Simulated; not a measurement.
The numbers below are computed, except where a source is named.
Question: Successive ionisation energies (eV) of one element, from differences of total energies of ions in their ground configurations, starting at charge 44: 2257.8, 2337.3, 2417.7, 2499.0, 2581.2, 2664.2, 2768.4, 2854.4, 2941.3, 3029.1, 3117.8, 3207.3, 3297.6, 3785.1, 3868.7, 3952.6, 4036.8, 4121.0, 4227.3, 4314.1, 4401.2, 4488.5. Level of theory: scalar-relativistic Kohn-Sham, PBEsol, spin-polarised, spherical densities, finite nucleus; open shells are filled with parallel spins first (spin-orbit coupling, left out, can overturn this in heavy ions); Fermi nuclear charge, rms radius 5.95 fm (estimated from 0.836 A^(1/3) + 0.57 fm) (a radial shooting solver on a logarithmic mesh with Libxc functionals). Which element is it?

Answer: Lawrencium (Z = 103). The first species listed is Lr44+ in [Kr] 4d10 4f13, the last Lr65+ in [Kr] 4d2.

Time and hardware: 23 timed runs behind this needed 0.18 to 0.22 s of wall time each (median 0.2 s), on one thread (processor not recorded).
